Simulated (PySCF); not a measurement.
Point-charge models of `C[N+]#[C-]->[Cu][N]=C=S` against its computed dipole.

Coordinates (PBE0-D3(BJ)/def2-SVP, Å) and charges (e) from the PBE0/pcSseg-1 (pcSseg-2 on Cu) density (PySCF):

```
atom       x       y       z  Mulliken      IAO  Hirshfeld  ESP-fitted
 Cu1   0.032   0.013  -1.409   +0.4016  +0.6670    +0.3042     +0.3777
  C2   0.030   0.000   0.415   +0.2818  -0.1103    -0.0033     -0.2518
  N3   0.018  -0.005   1.579   -0.4584  -0.0598    -0.0136     +0.2718
  C4   0.005  -0.010   2.986   -0.0649  -0.3133    -0.0131     -0.4353
  H5   0.758   0.693   3.368   +0.1646  +0.1899    +0.0813     +0.1932
  H6   0.233  -1.020   3.357   +0.1646  +0.1899    +0.0812     +0.1936
  H7  -0.988   0.291   3.350   +0.1647  +0.1899    +0.0813     +0.1933
  N8   0.035   0.019  -3.223   -0.6622  -0.5969    -0.3097     -0.3264
  C9   0.014  -0.010  -4.410   +0.1909  +0.0431    +0.0302     +0.0346
 S10  -0.013  -0.047  -6.009   -0.1828  -0.1993    -0.2385     -0.2507
```

Task: Form Σ q r in debye for every column and set it beside the full dipole.

Result: The full density gives (0.00, 0.02, 13.62) D, 13.62 D in size; dipole vectors point from the negative to the positive end.

```json
{"scheme": "Mulliken", "μx": "-0.02", "μy": "-0.02", "μz": "12.89", "size (D)": "12.89", "share of the full size (%)": "95", "angle to the full dipole (°)": "0"}
{"scheme": "IAO", "μx": "-0.01", "μy": "0.01", "μz": "13.59", "size (D)": "13.59", "share of the full size (%)": "100", "angle to the full dipole (°)": "0"}
{"scheme": "Hirshfeld", "μx": "0.01", "μy": "0.03", "μz": "12.62", "size (D)": "12.62", "share of the full size (%)": "93", "angle to the full dipole (°)": "0"}
{"scheme": "ESP-fitted", "μx": "0.00", "μy": "0.03", "μz": "13.67", "size (D)": "13.67", "share of the full size (%)": "100", "angle to the full dipole (°)": "0"}
```

Task: Which set comes closest?

Result: Length of the difference vector: IAO 0.04 D, ESP-fitted 0.05 D, Mulliken 0.74 D, Hirshfeld 1.01 D. Closest: IAO. 

Task: What is left for the Hirshfeld atoms' own dipoles?

Result: The Hirshfeld atoms' densities add up to the full density, so μ = Σ q r + Σ (atomic dipoles). The atomic dipoles sum to (0.00, 0.02, 13.62) − (0.01, 0.03, 12.62) = (-0.01, -0.01, 1.00) D, 1.01 D in size.

Task: With the origin at the mean of the coordinates, (0.012, -0.008, 0.000) Å, which are the largest single terms, by size, of the Mulliken dipole along the direction of the full one?

Result: N8 +10.25, S10 +5.28, C9 -4.04, N3 -3.48, Cu1 -2.72 D; all 10 atoms together +12.89 D. The single terms depend on the origin, their sum doesn't.

Task: Give the size of the full dipole in other units.

Result: 13.62 D = 5.360 au = 2.836 e·Å = 45.44 × 10⁻³⁰ C·m.

Isolated species at its PBE0-D3(BJ)/def2-SVP geometry, gas phase.

The run behind these numbers computed NMR shieldings as well. The run took 76 s (grids of density and orbitals included) on an Arm Neoverse N1 with one thread, shared host with 64 logical CPUs at a one-minute load of 60, and the process peaked at 1.1 GiB of memory.
